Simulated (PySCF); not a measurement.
# How the method moves the HOMO and LUMO of `C/N=C/[BH2-][PH3+]`

Species: C₂H₉BNP.
Z-matrix (Å and degrees, PBE0-D3(BJ)/def2-SVP geometry), rows numbered from 1:
```
C 
N   1  1.4364
C   2  1.2780  1  120.34
B   3  1.5916  2  119.31  1  -179.98
P   4  1.9510  3  100.30  2    -0.30
H   1  1.1086  2  113.42  3    -0.30
H   1  1.1031  2  109.96  3   121.30
H   1  1.1031  2  109.98  3  -121.92
H   3  1.1144  2  119.42  1    -0.01
H   4  1.2233  3  115.83  2  -113.56
H   4  1.2235  3  115.64  2   112.72
H   5  1.4107  4  118.33  3    62.22
H   5  1.4107  4  118.40  3   -61.64
H   5  1.4202  4  114.39  3  -179.76
```

Basis pcSseg-1 throughout (PySCF), one geometry. One conformer (not necessarily the lowest) at the PBE0-D3(BJ)/def2-SVP geometry, without solvent, vibrations or thermal averaging.

Task: How do the orbital energies, the gap and the dipole change with the method?

Result: 
```csv
method,kind,HOMO (eV),LUMO (eV),gap (eV),μ (D),SCF cycles
BLYP,GGA,-5.35,-0.65,4.70,2.61,14
OPBE,GGA,-5.42,-0.70,4.73,2.62,15
PBE,GGA,-5.46,-0.79,4.67,2.62,14
B97-D,GGA,-5.47,-0.70,4.77,2.60,14
LDA,LDA,-5.54,-0.99,4.54,2.64,13
BP86,GGA,-5.57,-0.88,4.68,2.60,14
KT2,GGA,-5.63,-0.74,4.89,2.59,14
KT3,GGA,-5.64,-0.73,4.91,2.60,14
B97-2,global hybrid,-6.60,0.26,6.86,2.61,13
B3LYP,global hybrid,-6.63,0.09,6.72,2.61,13
PBE0,global hybrid,-6.86,0.33,7.19,2.62,14
mPW1PW91,global hybrid,-6.89,0.32,7.21,2.60,13
BHandHLYP,global hybrid,-8.21,1.40,9.61,2.59,12
CAM-B3LYP,range-separated hybrid,-8.24,1.53,9.77,2.65,12
wB97X-D,range-separated hybrid,-8.73,2.19,10.93,2.63,13
LC-wPBE,range-separated hybrid,-9.57,2.77,12.33,2.68,13
HF,Hartree–Fock,-10.35,3.60,13.96,2.53,11
```

The HOMO spans 5.00 eV, from BLYP down to HF, and the gap runs from 4.54 eV (LDA) to 13.96 eV (HF). Over the methods BLYP (0 %), OPBE (0 %), PBE (0 %), B97-D (0 %), LDA (0 %), BP86 (0 %), KT2 (0 %), KT3 (0 %), B97-2 (21 %), B3LYP (20 %), PBE0 (25 %), mPW1PW91 (25 %), BHandHLYP (50 %), HF (100 %), a straight line through the gap against the share of exact exchange rises by 0.93 eV for each 10 % (correlation coefficient 0.999). The dipole ranges from 2.53 D (HF) to 2.68 D (LC-wPBE). This basis has no diffuse functions.

Run times: 15 timed runs behind this (inputs of 14 atoms) took 5.1 to 22 s of wall time each (median 16 s), on one thread (processor not recorded). Of these: HF/pcSseg-1 NMR shielding, 5.1 s; LDA/pcSseg-1 NMR shielding, 13 s; wB97X-D/pcSseg-1 NMR shielding, 16 s; BLYP/pcSseg-1 NMR shielding, 17 s; KT2/pcSseg-1 NMR shielding, 17 s; CAM-B3LYP/pcSseg-1 NMR shielding, 22 s. This isn't a like-for-like benchmark.
